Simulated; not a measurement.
Coupled-cluster diagnostics for the cluster Al₃O₃⁺.

Geometry of the singlet (r2SCAN-D4/def2-SVP):

Cartesian coordinates in Å:
```
Al 0.902 -1.379 2.488
Al -0.660 1.533 0.707
Al -0.459 0.519 -2.903
O 0.276 -0.756 -0.336
O 0.228 -0.317 1.041
O -0.287 0.400 -0.997
```

Correlated methods freeze 18 core orbitals. The structure holds 2 bond(s) between oxygen atoms. Another isomer (singlet) lies 8.22 eV lower at PBE0-D4/def2-TZVP; other spin states weren't run for this one.

Task: Estimate the CCSD(T) correlation energy, the shares of MP2 and (T), T1 and the reference's ⟨S²⟩ for: charge 1, singlet, own geometry in def2-TZVPP; and the rough time on 4 threads of Arm Neoverse V1 on a shared host.

Result: 
| state | basis | correlation (eV) | MP2 share (%) | (T) share (%) | T1 | ⟨S²⟩ (pure) | wall time |
| --- | --- | --- | --- | --- | --- | --- | --- |
| charge 1, singlet, own geometry | def2-TZVPP | -25.275 | 92.6 | 4.4 | 0.019 | 0.00 (0.00) | 61 s |
Customary marks for T1 are 0.02 (closed shells), 0.045 (open shells) and about 0.05 (3d metals). T1 stays under 0.02 throughout.
